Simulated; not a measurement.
Computed with an electronic-structure code on PBE0-D4/def2-TZVP structures; ΔE is electronic, products minus reactants. CCSD(T)/CBS adds triple-zeta CCSD(T) − MP2 to the extrapolated MP2 energy (def2 sets, frozen cores). Functionals use def2-TZVPP. Elements past krypton have def2 core potentials. For Br, Zr outer-core shells are correlated without core-valence functions, which leaves a few kJ/mol of doubt a bond. Scalar relativity is left out up to krypton. One conformer a species, not always the lowest.

`[OH][Zr]([OH])([F])[F]` + `F[CH2][AlH][Br]` → `[OH][Zr]([F])([F])[Br]` + `[OH][AlH][CH2]F`  (redistribution)

`[OH][Zr]([OH])([F])[F]`:

Cartesian coordinates in Å:
```
O 0.006 1.593 0.556
Zr 0.094 -0.304 0.359
O -0.239 -0.841 -1.443
F 1.834 -0.906 0.878
F -1.208 -1.112 1.503
H -0.066 2.542 0.516
H -0.420 -0.972 -2.369
```

`F[CH2][AlH][Br]`:

Z-matrix (Å, degrees):
```
C
Al 1 1.976
F 1 1.391 2 113.1
H 1 1.099 2 110.7 3 -121.5
H 1 1.099 2 110.7 3 121.5
Br 2 2.249 1 119.4 3 -0.1
H 2 1.579 1 121.2 3 179.9
```

`[OH][Zr]([F])([F])[Br]`:

Cartesian coordinates in Å:
```
O 0.462 -1.372 -0.142
Zr -0.252 0.369 0.024
F -1.160 0.825 -1.575
F -1.493 0.399 1.456
Br 1.593 2.018 0.459
H 0.850 -2.239 -0.222
```

`[OH][AlH][CH2]F`:

Z-matrix (Å, degrees):
```
C
Al 1 1.975
F 1 1.401 2 110.2
H 1 1.097 2 112.4 3 -120.2
H 1 1.097 2 112.4 3 120.2
O 2 1.696 1 114.3 3 179.8
H 2 1.582 1 124.2 3 -0.1
H 6 0.955 2 124.3 1 180.0
```

```tsv
species	revPBE-D4 energy (Eh)
`[OH][Zr]([OH])([F])[F]`	-398.80315
`F[CH2][AlH][Br]`	-2956.14234
`[OH][Zr]([F])([F])[Br]`	-2896.91437
`[OH][AlH][CH2]F`	-458.03378
```

**Question.** Work out ΔE.

**Answer.** ΔE = (-2896.91437) + (-458.03378) − (-398.80315) − (-2956.14234) = -0.00266 Eh = -0.07 eV. CCSD(T)/CBS gives -0.09 eV.

Largest T1 diagnostic among the species: 0.017.

Leaving LDA and LC-ωPBE aside and taking each functional with its dispersion term where it has one, the values, not all of them listed here, spread over 0.08 eV, from B97M-V to ωB97X-V. At CCSD(T), def2-SVP lies +0.13 eV from the extrapolated value and def2-TZVPP −0.04 eV.

Wall-clock times of runs on species here (6 to 8 atoms): revPBE-D4/def2-TZVPP single point (4 runs), 1.2 to 1.9 s each; LC-wPBE/def2-TZVPP single point (3 runs), 1.9 to 2.5 s each; CCSD(T)/def2-SVP single point (4 runs), 2.4 to 8 s each; wB97X-V/def2-TZVPP single point (4 runs), 4.8 to 8 s each; PBE0-D4/def2-TZVP relaxation (4 runs), 16 to 96 s each; CCSD(T)/def2-TZVPP single point (4 runs), 49 s to 2.5 min each. They ran on 2 to 4 threads of various Arm Neoverse and Intel Xeon processors. The hosts were shared, and the program was a development build.
